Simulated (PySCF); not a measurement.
Ligands exchanged one at a time, Si OCH3-I. Gas-phase values, no solvent. One relaxed conformer stands for each flexible species; it need not be the lowest. Strings in code marks are SMILES.

Computed with PBE-D3(BJ)/def2-TZVP // PBE0-D3(BJ)/def2-SVP (PySCF 2.14.0). All candidates: neutral, multiplicity 1. Excitations are Tamm–Dancoff values on a coarser integration grid. The basis has no diffuse functions, so Rydberg states are missing or too high.

The HOMO–LUMO gap is 4.47 eV. The LUMO is -1.92 eV and the S1 excitation (TDA) comes out as 4.68 eV.

Q: Name which member has these values.
A. `CO[Si](I)(I)I` (C–O–Si–I torsion 60°)
B. `CO[Si](I)(I)OC` (C–O–Si–I torsion 180°, I–Si–O–C torsion -62°)
C. `I[Si](I)(I)I`
D. `CO[Si](I)(OC)OC`

A: B, `CO[Si](I)(I)OC` (C–O–Si–I torsion 180°, I–Si–O–C torsion -62°). The others give `I[Si](I)(I)I`: 3.18 eV, -3.40 eV, 3.29 eV; `CO[Si](I)(OC)OC`: 5.72 eV, -0.70 eV, 5.93 eV; `CO[Si](I)(I)I` (C–O–Si–I torsion 60°): 3.66 eV, -2.77 eV, 3.80 eV
